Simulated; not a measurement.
Db3+, configuration [Rn] 5f14 6d2.

Method: Dirac Kohn-Sham, PBE, spin-unpolarised, spherical densities, finite nucleus; open shells fill j = l - 1/2 first; Fermi nuclear charge, rms radius 5.96 fm (estimated from 0.836 A^(1/3) + 0.57 fm); computed with a radial shooting solver on a logarithmic mesh with Libxc functionals.

Energy parts (eV):
| part | energy |
|---|---|
| total | -1080768.01 |
| kinetic | 1445477.93 |
| electron-nucleus | -2900676.58 |
| Hartree | 391205.29 |
| exchange-correlation | -16774.65 |

Orbitals (lengths in bohr, moments of r in powers of bohr):
orbital	occ.	eigenvalue (eV)	<r>	<r^2>	<1/r>
1s1/2	2	-161101.8	0.01106	0.0001759	159.1
2s1/2	2	-31762.22	0.04547	0.002528	41.68
2p1/2	2	-30841.73	0.03592	0.001673	41.91
2p3/2	4	-23270.25	0.04810	0.002825	26.61
3s1/2	2	-8363.959	0.1195	0.01652	14.85
3p1/2	2	-7925.407	0.1111	0.01457	14.82
3p3/2	4	-6122.045	0.1328	0.02056	10.75
3d3/2	4	-5434.464	0.1136	0.01516	10.65
3d5/2	6	-5102.548	0.1197	0.01671	9.961
4s1/2	2	-2311.815	0.2570	0.07477	6.357
4p1/2	2	-2102.814	0.2531	0.07317	6.262
4p3/2	4	-1602.699	0.2937	0.09801	4.873
4d3/2	4	-1275.068	0.2861	0.09431	4.703
4d5/2	6	-1189.161	0.2974	0.1016	4.459
4f5/2	6	-757.6894	0.2781	0.08959	4.233
4f7/2	8	-733.1574	0.2834	0.09290	4.142
5s1/2	2	-573.6669	0.5163	0.2983	2.910
5p1/2	2	-484.2263	0.5285	0.3140	2.802
5p3/2	4	-349.1053	0.6119	0.4205	2.263
5d3/2	4	-218.5371	0.6598	0.4943	2.048
5d5/2	6	-198.8473	0.6871	0.5360	1.948
5f5/2	6	-51.5004	0.8857	0.9340	1.487
5f7/2	8	-48.1588	0.9114	0.9913	1.444
6s1/2	2	-109.6921	1.113	1.382	1.229
6p1/2	2	-81.2213	1.216	1.661	1.109
6p3/2	4	-58.3106	1.469	2.423	0.8806
6d3/2	2	-27.9943	2.016	4.641	0.6285
6d5/2	0	-26.3621	2.124	5.147	0.5930

The highest occupied level is 6d3/2 at -27.994 eV. For comparison, the ionisation energy in NIST's Atomic Spectra Database is 33 eV (theoretical). In exact Kohn-Sham theory the highest level is minus the ionisation energy, but local and semilocal functionals leave it too shallow, through self-interaction and a potential that decays too fast; potentials with the right tail come closer. The electron density at the nucleus is 1.878e+07 e/bohr^3.

Beside tabulated values, note that spin-unpolarised runs miss the spin-polarisation part of the exchange energy of open shells.

The run behind this took 0.21 s of wall time on one thread (processor not recorded).
